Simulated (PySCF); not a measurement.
BFO, triplet, at a GFN2-xTB geometry (a higher spin typed on purpose: for a closed-shell molecule this is an excited state), atoms displaced at random by about 0.08 Å a coordinate.

The PySCF input:
```python
from pyscf import gto, scf, dft

mol = gto.M(
    atom='''
F    -0.90805009    0.34982020    0.11724553
B    -0.10090551   -0.56428868   -0.39147254
O     1.07401220   -0.10730148    0.12651039
''',
    basis='6-31g',
    spin=2,
    verbose=3,
)

mf = dft.UKS(mol)
mf.xc = 'b3lyp'
mf.kernel()
g = mf.nuc_grad_method()
grad = g.kernel()
```

What does this run give for the number of basis functions, <S^2>, Mulliken (on the basis functions themselves) charges in atom order, HOMO energy, nuclear repulsion energy, dipole moment?


```yaml
number_of_basis_functions: 27
"<S^2>": 2.002
Mulliken (on the basis functions themselves) charges in atom order: F1 -0.26, B2 0.52, O3 -0.26
HOMO energy: -7.58 eV
nuclear_repulsion_energy: 52.2837 Eh
dipole_moment: 1.34 D
```

These values belong to the state on which the SCF converged, which isn't shown to be the lowest.
